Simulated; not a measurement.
Reactions of C₂H₄Cl₂Si (`C=C[SiH](Cl)Cl`).

Isolated molecules relaxed with PBE0-D4/def2-TZVP; ΔE leaves out vibrations. CCSD(T)/CBS is the MP2 limit (def2-TZVPP, def2-QZVPP) plus CCSD(T) − MP2 in def2-TZVPP, frozen cores. This one scheme is used for every species. DFT in def2-TZVPP. B3LYP here is the variant with VWN-RPA as its local correlation; programs differ in this. Each species was taken in one conformer, which may not be the lowest.

```csv
reaction,B3LYP-D4 (kJ/mol),ωB97X-V (kJ/mol),CCSD(T)/CBS(def2) (kJ/mol)
`C=C[SiH](Cl)Cl` + `S[SiH2]Cl` → `C=C[SiH](Cl)S[SiH2]Cl` + HCl,25,30,26
`C=C[SiH](Cl)Cl` + `[SiH3]C1N[SiH2]1` → `C=C[SiH2]Cl` + `[SiH3][C@@H]1N[Si@H]1Cl`,3,3,4
`C=C[SiH](Cl)Cl` + NH₃ → `C=C[SiH](N)Cl` + HCl,35,35,36
`C=C[SiH](Cl)Cl` + `O[SiH2]S` → `O[SiH2]S[SiH](Cl)Cl` + `C=C`,-60,-57,-60
`C=C[SiH](Cl)Cl` + H₂O → `O[SiH](Cl)Cl` + `C=C`,-100,-101,-96
`C=C[SiH](Cl)Cl` + `C=C` → `C=C[SiH](Cl)C=C` + HCl,94,95,94
```

Largest T1 diagnostic: 0.013, for `[SiH3]C1N[SiH2]1`.

Wall-clock times of runs on species here: PBE0-D4/def2-TZVP vibrational analysis (11 runs), 0.8 s to 2.9 min each. They ran on 2 to 4 threads of various AMD EPYC processors (where recorded). Some shared hosts; development build.
